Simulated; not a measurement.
Values are calculated unless marked as measured or tabulated.
Species: Zr3+. Configuration: [Kr] 4d1 (the NIST ground configuration).

Level of theory: scalar-relativistic Kohn-Sham, SCAN, spin-polarised, spherical densities, finite nucleus; open shells are filled with parallel spins first (spin-orbit coupling, left out, can overturn this in heavy ions); meta-GGA in the generalised Kohn-Sham scheme; Fermi nuclear charge, rms radius 4.2694 fm (a radial shooting solver on a logarithmic mesh with Libxc functionals).

Energy parts (eV):
| part | energy |
|---|---|
| total | -97900.982 |
| kinetic | 100668.126 |
| electron-nucleus | -234698.041 |
| Hartree | 39229.848 |
| exchange-correlation | -3100.915 |

Orbitals (lengths in bohr, moments of r in powers of bohr; r(max) is where P^2 peaks):
orbital  occ.  eigenvalue (eV)   r(max)
1s up       1        -17893.74  0.02414
1s down     1        -17893.74  0.02414
2s up       1        -2515.998   0.1368
2s down     1        -2515.867   0.1368
2p up       3        -2243.686   0.1095
2p down     3        -2243.590   0.1095
3s up       1        -440.7717   0.4076
3s down     1        -440.7181   0.4076
3p up       3        -351.0942   0.4020
3p down     3        -351.0285   0.4021
3d up       5        -204.7825   0.3483
3d down     5        -204.6613   0.3483
4s up       1         -83.5648    1.080
4s down     1         -82.7429    1.075
4p up       3         -60.4944    1.175
4p down     3         -59.5134    1.169
4d up       1         -28.2417    1.488

The highest occupied level is 4d up at -28.242 eV. The electron density at the nucleus is 7.604e+04 e/bohr^3 (large components only). The density falls to 0.001 e/bohr^3 at r = 3.23 bohr. Summed over all electrons, <r^2> = 24.11 bohr^2, which gives a Langevin (diamagnetic) susceptibility term of -19.1 x 10^-6 cm^3/mol. For comparison, the ionisation energy in NIST's Atomic Spectra Database is 34.418 eV (measured). In exact Kohn-Sham theory the highest level is minus the ionisation energy, but local and semilocal functionals leave it too shallow, through self-interaction and a potential that decays too fast; potentials with the right tail come closer.

Empty levels of this run are not shown, since the potential may be unsettled where no density lies.

The run behind this took 0.21 s of wall time on one thread (processor not recorded).
